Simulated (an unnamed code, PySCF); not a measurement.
Reaction R1 → P1 + P2, each structure at its B3LYP-D3(BJ)/def2-SVP stationary point, reached from a drawn start (curvature not checked).
R1, C4H12Si (SMILES C[Si](C)(C)C) (charge 0, multiplicity 1):
```xyz
17

Si     0.0000     0.0000     0.0000
C      1.1174     1.1138     1.0393
H      1.7235     1.7773     0.4004
H      0.5254     1.7503     1.7177
H      1.8099     0.5183     1.6569
C      1.0613    -1.0672    -1.1420
H      1.7501    -1.7056    -0.5642
H      0.4355    -1.7272    -1.7655
H      1.6692    -0.4439    -1.8185
C     -1.1640     1.0672    -1.0371
H     -0.5997     1.7313    -1.7126
H     -1.8290     0.4439    -1.6577
H     -1.7994     1.7013    -0.3968
C     -1.0147    -1.1138     1.1398
H     -1.6489    -0.5183     1.8173
H     -1.6755    -1.7801     0.5608
H     -0.3614    -1.7475     1.7623
```
P1, C3H8Si (SMILES C=[Si](C)C) (charge 0, multiplicity 1):
```xyz
12

Si    -0.133    -0.228     0.025
C      1.742    -0.130     0.052
H      2.094     0.513     0.875
H      2.178    -1.132     0.183
H      2.130     0.297    -0.888
C     -0.982     1.432    -0.193
H     -0.679     1.911    -1.139
H     -2.075     1.307    -0.202
H     -0.718     2.124     0.624
C     -0.990    -1.697     0.184
H     -0.483    -2.658     0.311
H     -2.083    -1.740     0.167
```
P2: CH4 (SMILES C), charge 0, multiplicity 1.

P less R. No zero-point or thermal terms.

Correlated levels freeze the cores.

Programs: the unnamed code with Gaussian orbitals; PySCF for the D3/D4 terms. Each number belongs to the level named beside it.

PBE/def2-TZVPP gives 198.6 kJ/mol for the reaction energy.

Task: Predict the shift from PBE, with its sign, for: PBE-D3(BJ)/def2-TZVPP, r2SCAN/def2-TZVPP, PBE0/def2-TZVPP, wB97M-V/def2-TZVPP, MP2/cc-pV(Q+d)Z, CCSD(T)/cc-pV(T+d)Z.

Result: PBE-D3(BJ)/def2-TZVPP 9.3; r2SCAN/def2-TZVPP 17.0; PBE0/def2-TZVPP 18.1; wB97M-V/def2-TZVPP 23.5; MP2/cc-pV(Q+d)Z 24.6; CCSD(T)/cc-pV(T+d)Z 17.3 kJ/mol. 6 of 6 lie above PBE; the widest gap is to MP2/cc-pV(Q+d)Z.
